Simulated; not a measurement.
**Molecular dynamics of CH₃AlSe**

Input:

```yaml
crystal:
  periodic: [false, false, false]
  atoms:
    - { symbol: C, position_ang: [0.009842, 0.448052, -0.906506] }
    - { symbol: Al, position_ang: [0.313572, 0.584389, 0.892235] }
    - { symbol: Se, position_ang: [-0.10328, -1.696674, 0.151438] }
    - { symbol: H, position_ang: [-1.162375, -0.933835, -0.591531] }
    - { symbol: H, position_ang: [0.566552, 0.307749, -1.841945] }
    - { symbol: H, position_ang: [0.375689, 1.290319, 2.296299] }
magnetization:
  spin_polarized: true
basis:
  gaussian: { orbitals: def2-SVP }
hamiltonian:
  xc: pbe0
  dispersion: d4
md:
  timestep: 0.5
  n_steps: 200
  ensemble: nve
  temperature: 300.0
  initial_velocities: maxwell_boltzmann
  seed: 7319
```

Launched with:

```bash
$ dft run input.yaml --threads 2 --pin off --max-ram 3072MiB --backend cpu --events-out ev --progress --plain --runs-dir out
```

It starts at the highest image of a converged band, a first-order saddle point between two minima.

Output, in part (step lines, the closing report, with atoms numbered from 0):

```
md step     0: t =     0.00 fs  T =   300.0 K  F+E_penalty+E_count = -73006.02109488 eV  E_kin = 0.155112 eV  conserved = -73005.86598288 eV  (49 SCF iters)
md step     1: t =     0.50 fs  T =   295.1 K  F+E_penalty+E_count = -73006.01853654 eV  E_kin = 0.152591 eV  conserved = -73005.86594596 eV  (34 SCF iters)
md step     2: t =     1.00 fs  T =   282.1 K  F+E_penalty+E_count = -73006.01168934 eV  E_kin = 0.145842 eV  conserved = -73005.86584725 eV  (46 SCF iters)
md step     3: t =     1.50 fs  T =   263.8 K  F+E_penalty+E_count = -73006.00209191 eV  E_kin = 0.136377 eV  conserved = -73005.86571475 eV  (46 SCF iters)
md step     4: t =     2.00 fs  T =   244.1 K  F+E_penalty+E_count = -73005.99180384 eV  E_kin = 0.126213 eV  conserved = -73005.86559041 eV  (45 SCF iters)
md step     5: t =     2.50 fs  T =   226.8 K  F+E_penalty+E_count = -73005.98275698 eV  E_kin = 0.117244 eV  conserved = -73005.86551334 eV  (33 SCF iters)
md step     6: t =     3.00 fs  T =   214.0 K  F+E_penalty+E_count = -73005.97615538 eV  E_kin = 0.110653 eV  conserved = -73005.86550196 eV  (42 SCF iters)
md step     7: t =     3.50 fs  T =   206.3 K  F+E_penalty+E_count = -73005.97219218 eV  E_kin = 0.106646 eV  conserved = -73005.86554593 eV  (33 SCF iters)
[... lines left out ...]
Total energy: -73007.92763786 eV, -2682.9918541407 hartree
Atom 0 at    -0.004347     0.189231    -0.869615 Å, force    -0.691664     0.009833    -0.802228 eV/Å
Atom 1 at     0.301469     0.504680     0.874626 Å, force    -0.020511    -0.266713     1.924952 eV/Å
Atom 2 at    -0.095737    -1.644769     0.156909 Å, force     1.639328    -0.995678     0.652258 eV/Å
Atom 3 at    -1.016747    -0.138566    -0.824061 Å, force    -1.787260     1.742973    -1.282699 eV/Å
Atom 4 at     0.348607     0.528329    -1.827182 Å, force     0.628801    -0.711405    -0.791905 eV/Å
Atom 5 at     0.350091     1.425666     2.117205 Å, force     0.231306     0.220991     0.299622 eV/Å
Dipole moment:     0.098441     0.524917     0.107361 e Å
```

The steps, from the saved trajectory:

```tsv
time (fs)	T (K)	potential energy less start (eV)	conserved less start (meV/atom)
0.0	300	0.000	0.00
3.0	214	0.045	0.08
6.0	191	0.057	0.05
9.0	189	0.058	0.04
12.0	153	0.077	0.10
15.0	381	-0.041	0.10
18.0	1151	-0.438	0.30
21.0	2612	-1.206	-1.80
24.0	4686	-2.286	-3.09
27.0	3302	-1.552	0.05
30.0	2562	-1.168	0.20
33.0	4430	-2.140	-0.74
36.0	3015	-1.397	1.13
39.0	2114	-0.941	-0.51
42.0	873	-0.295	0.33
45.0	2375	-1.076	-0.52
48.0	3220	-1.503	1.19
51.0	4345	-2.095	-0.67
54.0	2663	-1.221	0.16
57.0	3500	-1.655	-0.01
60.0	4195	-2.034	-3.26
63.0	3049	-1.436	-2.47
66.0	1608	-0.674	0.33
69.0	2890	-1.338	0.15
72.0	5327	-2.603	-0.59
75.0	5244	-2.564	-1.24
78.0	2314	-1.040	0.19
81.0	1810	-0.779	0.22
84.0	2072	-0.935	-3.04
87.0	3255	-1.546	-3.01
90.0	2647	-1.213	0.04
93.0	3217	-1.508	0.06
96.0	5472	-2.680	-0.99
99.0	4642	-2.245	0.00
```

All steps were run. The conserved energy stayed within 3.4 meV per atom of its start (net change -0.78 meV per atom), so there is no drift, though single steps change it by up to 23 meV in the whole system, a sign of fast motions only just resolved. The system heated up, since it started high on the potential surface and ran downhill. A run of 0.1 ps of so small a system gives no equilibrium averages. The orbitals stay closed-shell, which can raise the energy where a bond breaks towards radicals; this wasn't checked here.

The step under study would form Se3–H4 and break C1–H4. These pairs go: Se3–H4 1.50 → 2.02 Å, C1–H4 1.84 → 1.07 Å. In the last frame they stand as before the step (other bonds may differ from the relaxed reactants and products). These pairs come and go: their bonding changes 16 times, last at 96 of 100 fs, so the outcome isn't settled. It ends as one piece, CH3AlSe. Pairs count as bonded within 1.25 times the sum of covalent radii (0.12 Å more for H–H).

Last frame:

```xyz
6
Properties=species:S:1:pos:R:3
C -0.004 0.189 -0.870
Al 0.301 0.505 0.875
Se -0.096 -1.645 0.157
H -1.017 -0.139 -0.824
H 0.349 0.528 -1.827
H 0.350 1.426 2.117
```

Run time: 6.1 min on 2 threads of Intel(R) Xeon(R) Platinum 8488C (Sapphire Rapids) (shared host), peak memory 0.26 GiB.
